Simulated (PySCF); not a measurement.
PySCF was given this input for neutral BH3, held in a pyramidal geometry rather than its planar minimum (where the dipole moment vanishes by symmetry):
```python
from pyscf import gto, scf, mp

mol = gto.M(
    atom='''
B    -0.02295689    0.11293440    0.07973905
H    -1.12938022   -0.24504002   -0.38859424
H     0.47162964   -0.77145882    0.81790375
H     0.77253505    0.45182687   -0.82800475
''',
    basis='cc-pvdz',
    verbose=4,
)

mf = scf.RHF(mol)
mf.kernel()

pt = mp.MP2(mf)
pt.kernel()
print('E(MP2) = %.10f' % pt.e_tot)
```

Question: What is the computed SCF-reference HOMO energy (MP2/cc-pVDZ in PySCF)?

Answer: -12.85 eV

Question: Give the SCF-reference dipole moment at the level MP2/cc-pVDZ.

Answer: 0.86 D

Question: Predict the MP2 correlation energy from MP2/cc-pVDZ.

Answer: -0.0965 Eh

Question: What number of basis functions does MP2/cc-pVDZ give?

Answer: 29

Question: Give the SCF-reference Mulliken (on the basis functions themselves) charges in atom order at the level MP2/cc-pVDZ.

Answer: B1 0.09, H2 -0.03, H3 -0.03, H4 -0.03

Question: What is the computed total energy (MP2/cc-pVDZ)?

Answer: -26.4530 Eh
